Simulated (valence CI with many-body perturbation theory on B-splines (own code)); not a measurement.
# Cn VIII: calculated level list

Calculated by configuration interaction combined with many-body perturbation theory (CI+MBPT): five valence electrons over a frozen Dirac-Fock core [Rn] 5f14, a basis of 7 s, 7 p, 8 d, 6 f, 4 g, 1 h functions for each j, with the one-electron correlation potential Σ1 (screened to all orders), the two-electron term Σ2, the three-electron term Σ3, Breit, model QED; selected single and double excitations, second order for the rest, scaled by the run's own slope (own B-spline code, finite nucleus).

No measured spectrum was set against this ion. As an estimate, terms of the open shell hold to 2 to 4 % of their energy, and close levels can change places; different configurations can be misplaced against each other by 1,000 to 8,000 cm⁻¹. Among the levels kept, up to 1600 cm⁻¹ of a level comes from second order outside the variational space, and about a tenth of that is noise between levels of different J, which matters for small intervals. The list stops below the first excitations out of the core. The start configuration was taken from a lighter ion of the sequence.

Levels 181 to 189 of 189, with energies above the lowest level, (6d3/2^4 6d5/2) J=5/2. "Leading %" is the weight of the configuration and term that name the level; weights of strongly mixed levels are sums over their largest components and can fall short. In the jj column 3d3/2^4 stands for four electrons in 3d with j = 3/2. Lifetimes count E1, E2, E3, M1 and M2 decay at the calculated energies, and are blank where another channel may lead or the interval is too uncertain; long ones can be off by a factor of two.

| No. | Configuration | Term | J | E (cm⁻¹) | Leading % | Leading jj | Lifetime | Second component |
| --- | --- | --- | --- | --- | --- | --- | --- | --- |
| 181 | 6d3 7s 7p | 6D° | 3/2 | 294760 | 20 | 6d3/2^2 6d5/2 7s 7p1/2 (60 %) | 166 ps | 10 % 6d3 7s 7p 4D° |
| 182 | 6d3 7s 7p | 6G° | 7/2 | 294970 | 30 | 6d3/2^2 6d5/2 7s 7p1/2 (57 %) | 126 ps | 6 % 6d3 7s 7p 4G° |
| 183 | 6d4 7p | 2D° | 5/2 | 294970 | 18 | 6d3/2^3 6d5/2 7p3/2 (78 %) | 50.5 ps | 17 % 6d4 7p 4F° |
| 184 | 6d4 7p | 4G° | 7/2 | 295870 | 26 | 6d3/2 6d5/2^3 7p1/2 (72 %) | 133 ps | 11 % 6d4 7p 4F° |
| 185 | 6d4 7p | 2H° | 9/2 | 296350 | 26 | 6d3/2^3 6d5/2 7p3/2 (68 %) | 47.9 ps | 21 % 6d4 7p 4F° |
| 186 | 6d4 7p | 2F° | 7/2 | 296540 | 27 | 6d3/2^3 6d5/2 7p3/2 (73 %) | 48.7 ps | 11 % 6d4 7p 4H° |
| 187 | 6d4 7p | 2P° | 1/2 | 297080 | 57 | 6d3/2^2 6d5/2^2 7p1/2 (36 %) | 129 ps | 8 % 6d4 7p 4D° |
| 188 | 6d4 7p | 4F° | 9/2 | 297080 | 21 | 6d3/2^3 6d5/2 7p3/2 (79 %) | 74.9 ps | 12 % 6d4 7p 6D° |
| 189 | 6d4 7p | 4D° | 3/2 | 297110 | 36 | 6d3/2 6d5/2^3 7p1/2 (60 %) | 101 ps | 11 % 6d4 7p 2P° |

Where two levels of one J and parity lie close, their mixing, g and order are uncertain.

Time and hardware: the calculation behind this took 16 min of wall time on one thread of Intel Xeon at 2.3 GHz. The host was shared with other jobs.
